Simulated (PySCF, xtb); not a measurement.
C5H6O2, SMILES C#C[C@H]1O[C@@H](C)O1.

Harmonic wavenumbers (cm⁻¹) from xtb with GFN2-xTB at its own minimum, in rising order: 59, 148, 176, 205, 338, 464, 474, 508, 653, 677, 811, 919, 941, 963, 1025, 1081, 1105, 1113, 1165, 1169, 1224, 1291, 1336, 1384, 1457, 1468, 2276, 2822, 2847, 3046, 3051, 3056, 3387.

Task: What does PBE-D3(BJ)/def2-SVP (PySCF 2.14.0) give at its own minimum? (Estimate from the structure and the level; the computed values follow.)

Result: 59, 167, 223, 227, 335, 472, 490, 523, 655, 693, 801, 867, 892, 943, 951, 1021, 1066, 1105, 1138, 1191, 1266, 1314, 1331, 1378, 1402, 1413, 2162, 2883, 2896, 2981, 3078, 3095, 3403. Paired by order, the mean absolute difference is 32 cm⁻¹ and the zero-point energies are 61.0 and 60.6 kcal/mol.
